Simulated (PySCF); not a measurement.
All of these have the formula C2H10SSi2. Computed with TDDFT CAM-B3LYP/def2-SVPD, vertical, gas phase, core orbitals frozen in the response in PySCF. Geometries: GFN2-xTB; one conformer of each isolated species. Triplets are in the Tamm–Dancoff approximation.

Question: Rank by computed HOMO energy, highest first.
A. `[SiH3]CCS[SiH3]`
B. `[SiH3]CC[SiH2]S`
C. `[SiH3]C([SiH3])CS`
D. `S(C[SiH3])[SiH2]C`

Answer: D (-7.88 eV), A (-8.14 eV), C (-8.30 eV), B (-8.55 eV).

```csv
SMILES,HOMO (eV),α (au),gap (eV),first f ≥ 0.01 (nm),LUMO (eV),S1 mainly
C[SiH2]SC[SiH3],-7.88,100.1,8.64,205,0.76,H→L (84%)
[SiH3]CCS[SiH3],-8.14,98.7,9.04,211,0.90,H→L+1 (40%)
[SiH3]C([SiH3])CS,-8.30,99.8,9.04,202,0.74,H→L (60%)
[SiH3]CC[SiH2]S,-8.55,100.3,9.34,204,0.79,H→L (71%)
```

H and L stand for HOMO and LUMO.

- `C[SiH2]SC[SiH3]`: Löwdin shares by element: HOMO sulfur 65%, silicon 14%, carbon 12% or more; LUMO sulfur 28%, silicon 24%, carbon 8% or more (atoms not listed hold the other 39%).
- `[SiH3]CCS[SiH3]`: Löwdin shares by element: HOMO sulfur 68%, carbon 8% or more, silicon 8% or more; LUMO silicon 33%, sulfur 24%, hydrogen 8% or more (atoms not listed hold the other 34%).
- `[SiH3]C([SiH3])CS`: Löwdin shares by element: HOMO sulfur 72%, carbon 9% or more, hydrogen 6% or more; LUMO sulfur 28%, silicon 22%, hydrogen 8% or more (atoms not listed hold the other 42%).
- `[SiH3]CC[SiH2]S`: Löwdin shares by element: HOMO sulfur 69%, silicon 10% or more, hydrogen 6% or more, carbon 6% or more; LUMO sulfur 32%, silicon 22%, hydrogen 10% or more (atoms not listed hold the other 34%).

Without π bonds the low states are Rydberg-like; a valence basis with one diffuse set may place them up to an eV too high.

Time and hardware: 4 timed runs behind this (TDDFT CAM-B3LYP/def2-SVPD; inputs of 15 atoms) took 58 to 75 s of wall time each, on one thread of Arm Neoverse N1. The hosts were shared, so the times are rough.
